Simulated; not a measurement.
Reaction (formal exchange of groups at a B–N bond): `N=C1OB1N` + SiH₄ → `N=C1OB1[SiH3]` + NH₃

Computed with an electronic-structure code on PBE0-D4/def2-TZVP structures; ΔE is electronic, products minus reactants. CBS: MP2 limit from def2 TZ/QZ plus the TZ coupled-cluster correction, frozen cores. This one scheme is used for every species. Functionals use def2-TZVPP. HSE06 is defined as in plane-wave codes. One conformer a species, not always the lowest.

```tsv
level	ΔE (kcal/mol)	difference from CCSD(T)/CBS
LDA (SPW92)	31.0	3.6
revPBE-D4	27.2	-0.2
BLYP-D4	29.1	1.7
B97M-V	29.2	1.8
r2SCANh-D4	29.6	2.2
ωB97X-V	28.8	1.4
ωB97M-V	30.0	2.6
HSE06	28.7	1.3
BHLYP	31.6	4.2
RPA@PBE/def2-TZVPP	26.9	-0.5
HF/def2-TZVPP	32.4	5.0
MP2/def2-TZVPP	29.3	1.9
CCSD(T)/def2-TZVPP	28.0	0.6
HF/def2-QZVPP	32.3	4.9
HF/CBS(def2)	32.3	4.9
MP2/CBS(def2)	28.6	1.2
CCSD(T)/CBS	27.4	0
```

Largest T1 diagnostic among the species: 0.017.

From PBE to PBE0 (25 % exact exchange), in def2-TZVPP and without D4, ΔE moves by +1.0 kcal/mol. In def2-TZVPP, CCSD(T) changes the Hartree–Fock value by −4.4 kcal/mol (the triples alone add −0.6 kcal/mol) and MP2 changes it by −3.1 kcal/mol. At CCSD(T), def2-SVP lies +4.9 kcal/mol from the extrapolated value and def2-TZVPP +0.6 kcal/mol.

CCSD(T)/CBS has its own doubt, a few kJ/mol and more with outer-core shells, so smaller differences from it don't rank the levels.

Wall times of runs on species here (4 to 9 atoms): BLYP-D4/def2-TZVPP single point (4 runs), 0.46 to 2.2 s each; PBE0-D4/def2-TZVP vibrational analysis (4 runs), 7.5 s to 1.9 min each. They ran on 2 threads of various AMD EPYC, Arm Neoverse and Intel Xeon processors (where recorded). Some hosts were shared, and the program was a development build.
